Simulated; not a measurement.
Question: Coulomb parameter of the 3d shell of the zinc ion Zn2+ in the model configuration [Ar] 3d9 4s1, as a second difference U = [E(n + 1) + E(n - 1) - 2 E(n)] / (1)^2 with all orbitals relaxed. "Bare": the charge of the atom changes with n. "Screened": the 4s shell takes up the change at fixed total charge, which measures U(3d,3d) + U(4s,4s) - 2 U(3d,4s). All-electron calculation, scalar-relativistic Kohn-Sham, PBEsol, spin-unpolarised, spherical densities, finite nucleus; Fermi nuclear charge, rms radius 3.9283 fm. Program: a radial shooting solver on a logarithmic mesh with Libxc functionals. Estimate both.

Answer: U(bare) = 19.725 eV, U(screened by 4s) = 5.075 eV, against the Slater integral F0(3d,3d) = 30.390 eV with frozen orbitals.

Cost: 5 timed runs behind this took 0.1 to 0.12 s of wall time each (median 0.11 s), on one thread (processor not recorded).
